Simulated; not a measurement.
Reactions of ClH2InS2 (`[SH][In]([SH])[Cl]`).

Program: an electronic-structure code. Geometries: PBE0-D4/def2-TZVP. ΔE: electronic, gas phase. CCSD(T)/CBS is the MP2 limit (def2-TZVPP, def2-QZVPP) plus CCSD(T) − MP2 in def2-TZVPP, frozen cores. This one scheme is used for every species, atoms too. DFT in def2-TZVPP. B3LYP here is the variant with VWN-RPA as its local correlation; programs differ in this. No spin–orbit coupling; open shells (•) take unrestricted orbitals. Spin–orbit coupling would lower the free atoms: a little for Cl. Elements past krypton have def2 core potentials. For Ge, In outer-core shells are correlated without core-valence functions, so the limit isn't a true one: a few kJ/mol of doubt a bond, and 10 to 20 or more in all where bonds break to atoms. Scalar relativity is left out up to krypton. Each species was taken in one conformer, which may not be the lowest.

| reaction | B3LYP-D4 (kJ/mol) | ωB97M-V (kJ/mol) | CCSD(T)/CBS(def2) (kJ/mol) |
| --- | --- | --- | --- |
| `[SH][In]([SH])[Cl]` + `CN(C)[SiH3]` → `C[N](C)[In]([SH])[Cl]` + `[SiH3]S` | 75 | 73 | 64 |
| `[SH][In]([SH])[Cl]` + `[NH2][In]([SH])[O][SiH3]` → `[NH2][In]([SH])[SH]` + `[SiH3][O][In]([SH])[Cl]` | 8 | 7 | 7 |
| `[SH][In]([SH])[Cl]` → Cl• + `[SH][In][SH]`• | 361 | 391 | 395 |
| `[SH][In]([SH])[Cl]` + H₂O → `[OH][In]([SH])[SH]` + HCl | 91 | 92 | 90 |
| `[SH][In]([SH])[Cl]` + `O[SiH3]` → `[SiH3][O][In]([SH])[Cl]` + H₂S | 49 | 50 | 45 |
| `[SH][In]([SH])[Cl]` + CH₃OH → `C[O][In]([SH])[SH]` + HCl | 95 | 97 | 91 |
| `[SH][In]([SH])[Cl]` + `O[Si]Cl` → `[SH][In]([Cl])[Cl]` + `O[Si]S` | 29 | 32 | 30 |
| `[SH][In]([SH])[Cl]` + HCl → `[SH][In]([Cl])[Cl]` + H₂S | -22 | -23 | -20 |
| `[SH][In]([SH])[Cl]` + `C[N](C)[Ge][F]` → `C[N](C)[In]([SH])[Cl]` + `[F][Ge][SH]` | 71 | 72 | 69 |
| `[SH][In]([SH])[Cl]` + `CNC` → `C[N](C)[In]([SH])[Cl]` + H₂S | 83 | 83 | 74 |

Largest T1 diagnostic: 0.018, for `[SH][In][SH]`•.

Wall times of runs on species here (2 to 13 atoms): PBE0-D4/def2-TZVPP single point (21 runs), 0.2 to 15 s each on 2 to 4 threads, plus one NVIDIA H100 GPU for one of the runs; PBE0-D4/def2-TZVP vibrational analysis (17 runs), 0.8 s to 4 min each on 2 to 4 threads. They ran on various AMD EPYC, Arm Neoverse and Intel Xeon processors (where recorded). Some hosts and some GPUs were shared, and the program was a development build.
